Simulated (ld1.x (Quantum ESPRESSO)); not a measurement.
Transferability test, ultrasoft potential for Lu (Z = 71)

Lu (Z = 71), ultrasoft, made with ld1.x (Quantum ESPRESSO) 7.5 (BLYP, scalar-relativistic). Core [Kr] 4d10, reference 4f14 5s2 5p6 5d1 6s2 6p0. Waves: 5s (bound): rcut 1.80, rcutus 2.25 bohr; 6s (bound): rcut 1.80, rcutus 2.25 bohr; 5p (bound): rcut 1.85, rcutus 2.30 bohr; 6p (bound, empty): rcut 1.85, rcutus 2.30 bohr; 5d (bound): rcut 2.65, rcutus 2.85 bohr; 5d channel at 0.25 Ry: rcut 2.65, rcutus 2.85 bohr; 4f (bound): rcut 0.95, rcutus 1.10 bohr; 4f channel at 1.65 Ry: rcut 0.95, rcutus 1.10 bohr. Local part: all-electron potential smoothed inside 1.55 bohr (lloc = -1). Core correction: Bessel-smoothed model core inside 1.05 bohr. Augmentation charge: PSQ, radius 0.80 bohr.

Energies are relative to the spin-unpolarised reference configuration 4f14 5s2 5p6 5d1 6s2 6p0; without spin polarisation the order of configurations can differ from experiment. Not all tests gave a result: test run stopped at test 4 of 7 (negative rho). The frozen-core shift is the all-electron ΔE with the core orbitals held at their reference shape minus the fully relaxed ΔE.

Its overlap operator is not positive definite in a basis up to 400 Ry (lowest eigenvalue p -0.25), so the file is unfit for use: the generalised eigenproblem breaks down once the basis is large enough, and its test numbers describe a broken file.

| valence configuration | charge | ΔE all-electron (eV) | error AE − PS (meV) | frozen-core shift (meV) |
| --- | --- | --- | --- | --- |
| 4f14 5s2 5p6 5d1 6s1 6p0 | +1 | 7.305 | -2.7 | +2.8 |
| 4f14 5s2 5p6 5d1 6s0 6p0 | +2 | 20.706 | -7.5 | +7.6 |
| 4f14 5s2 5p6 5d0 6s0 6p0 | +3 | 40.722 | -9.1 | +13 |

Levels in the configuration 4f14 5s2 5p6 5d1 6s1 6p0:

| level | all-electron (eV) | pseudo (eV) |
| --- | --- | --- |
| 4f | -16.135 | -16.137 |
| 5s | -67.606 | -67.603 |
| 5p | -38.201 | -38.201 |
| 5d | -7.828 | -7.827 |
| 6s | -10.236 | -10.236 |

The ghost test of this file was not conclusive.

Time and hardware: the run behind this took 5 s of wall time on one thread (processor not recorded).
